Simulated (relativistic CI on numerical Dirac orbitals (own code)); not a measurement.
# Line list: Electric-dipole lines, Ra³⁵⁺

Computed by Dirac-Coulomb-Breit CI, KLI orbitals optimised for each configuration, QED by a radiative potential, unscaled Slater integrals (own radial code, finite nucleus).

CI space (outside the closed core [Ar] 3d10): 4s2.4p6.4d10.4f7, 4s2.4p6.4d9.4f8, 4s2.4p6.4d10.4f6.5s, 4s2.4p6.4d10.4f6.5p, 4s2.4p6.4d10.4f5.5s2, 4s2.4p5.4d10.4f8, 4s.4p6.4d10.4f8, 4s2.4p6.4d10.4f6.6s, 4p6.4d10.4f9. Levels of other configurations are missing.

```
λ vac (Å)                           Lower                              Upper   A (s⁻¹)  E lower (eV)  E upper (eV)
   47.890    4s2.4p6.4d10.4f7 8S°_7/2 [1]   4s2.4p6.4d10.4f6.5s 4G_5/2 [368]  1.66e+06         0.000       258.893
   49.238    4s2.4p6.4d10.4f7 8S°_7/2 [2]   4s2.4p6.4d10.4f6.5s 4H_9/2 [367]  4.76e+06         7.081       258.888
   50.029    4s2.4p6.4d10.4f7 4H°_9/2 [4]   4s2.4p6.4d10.4f6.5s 4G_7/2 [379]  2.86e+06        12.409       260.233
   50.211    4s2.4p6.4d10.4f7 8S°_7/2 [2]   4s2.4p6.4d10.4f6.5s 4G_5/2 [349]  4.07e+06         7.081       254.007
   50.816    4s2.4p6.4d10.4f7 6I°_7/2 [5]   4s2.4p6.4d10.4f6.5s 6H_9/2 [360]  2.70e+06        13.079       257.068
   50.874  4s2.4p6.4d10.4f7 6I°_15/2 [11]  4s2.4p6.4d10.4f6.5s 6K_13/2 [378]  1.40e+06        16.491       260.198
   50.963  4s2.4p6.4d10.4f7 6I°_15/2 [11]  4s2.4p6.4d10.4f6.5s 4L_17/2 [374]  2.44e+06        16.491       259.774
   50.989    4s2.4p6.4d10.4f7 4H°_9/2 [4]   4s2.4p6.4d10.4f6.5s 4H_7/2 [355]  1.68e+06        12.409       255.569
   51.480   4s2.4p6.4d10.4f7 6I°_9/2 [10]  4s2.4p6.4d10.4f6.5s 4G_11/2 [362]  2.66e+06        16.456       257.294
   51.534  4s2.4p6.4d10.4f7 6H°_13/2 [19]  4s2.4p6.4d10.4f6.5s 6K_15/2 [386]  1.90e+06        20.969       261.558
   51.586  4s2.4p6.4d10.4f7 6I°_13/2 [24]  4s2.4p6.4d10.4f6.5s 4I_11/2 [393]  2.78e+06        22.302       262.648
   51.607    4s2.4p6.4d10.4f7 4H°_9/2 [4]  4s2.4p6.4d10.4f6.5s 6L_11/2 [346]  9.42e+05        12.409       252.656
   52.825  4s2.4p6.4d10.4f7 2I°_11/2 [45]  4s2.4p6.4d10.4f6.5s 4I_11/2 [393]  5.15e+06        27.941       262.648
   52.848    4s2.4p6.4d10.4f7 6I°_7/2 [5]   4s2.4p6.4d10.4f6.5s 6F_5/2 [337]  2.72e+06        13.079       247.684
   53.184    4s2.4p6.4d10.4f7 6P°_5/2 [3]   4s2.4p6.4d10.4f6.5s 6F_3/2 [333]  3.15e+06        11.746       244.867
   53.211  4s2.4p6.4d10.4f7 6I°_11/2 [21]   4s2.4p6.4d10.4f6.5s 8F_9/2 [350]  3.38e+06        21.510       254.514
   53.514  4s2.4p6.4d10.4f7 6H°_13/2 [19]  4s2.4p6.4d10.4f6.5s 6L_11/2 [346]  2.69e+06        20.969       252.656
   53.678  4s2.4p6.4d10.4f7 6G°_11/2 [14]   4s2.4p6.4d10.4f6.5s 6F_9/2 [341]  1.54e+07        19.334       250.310
   53.770  4s2.4p6.4d10.4f7 4H°_11/2 [39]   4s2.4p6.4d10.4f6.5s 6H_9/2 [360]  4.24e+06        26.487       257.068
   53.832   4s2.4p6.4d10.4f7 4D°_7/2 [12]   4s2.4p6.4d10.4f6.5s 6F_5/2 [337]  3.51e+06        17.367       247.684
   54.096   4s2.4p6.4d10.4f7 6D°_5/2 [13]   4s2.4p6.4d10.4f6.5s 6F_5/2 [337]  4.74e+06        18.493       247.684
   54.117   4s2.4p6.4d10.4f7 6I°_7/2 [16]   4s2.4p6.4d10.4f6.5s 6F_7/2 [340]  2.97e+06        20.456       249.560
   54.373  4s2.4p6.4d10.4f7 2I°_11/2 [45]   4s2.4p6.4d10.4f6.5s 6F_9/2 [356]  6.04e+06        27.941       255.967
   54.380  4s2.4p6.4d10.4f7 2L°_15/2 [89]  4s2.4p6.4d10.4f6.5s 4K_15/2 [399]  5.30e+06        35.176       263.174
   54.381   4s2.4p6.4d10.4f7 4F°_7/2 [25]   4s2.4p6.4d10.4f6.5s 6F_9/2 [341]  3.40e+06        22.320       250.310
   54.561   4s2.4p6.4d10.4f7 4F°_7/2 [25]   4s2.4p6.4d10.4f6.5s 6F_7/2 [340]  3.68e+06        22.320       249.560
   54.675    4s2.4p6.4d10.4f7 6P°_5/2 [3]   4s2.4p6.4d10.4f6.5s 6D_3/2 [329]  3.09e+06        11.746       238.513
   54.852  4s2.4p6.4d10.4f7 4L°_19/2 [67]  4s2.4p6.4d10.4f6.5s 4M_19/2 [363]  3.69e+06        31.305       257.338
   55.799  4s2.4p6.4d10.4f7 4I°_15/2 [27]  4s2.4p6.4d10.4f6.5s 6G_13/2 [334]  5.23e+06        23.643       245.842
   56.707    4s2.4p6.4d10.4f7 6P°_3/2 [7]   4s2.4p6.4d10.4f6.5s 6D_1/2 [328]  1.23e+07        14.339       232.979
```

Terms are leading LS components. Brackets give the number of a level in order of energy, since labels repeat. The list gives strong lines, with weight on those to low levels, without lines whose two gauges differ by over a factor of 2.5, among the lowest 400 of 8566 levels, so that lines to higher ones, which can be the strongest, are missing. Levels whose partners in the same complex of configurations lie outside the list can be far off, and so can their lines. Rates are taken at the computed energies, electric ones in the length gauge.

At this charge energies of transitions that change n are usually good to better than 1 %, and those within a shell (Δn = 0) to a few per cent. Terms inside the open d or f shell come out 10 to 20 % too wide with unscaled integrals.

LS names give the leading component of a level, which can be under half, so a name can repeat, a term be missing and a line seem to break the LS rules.

Run time: the run behind this took 12 s of wall time on one thread (processor not recorded).
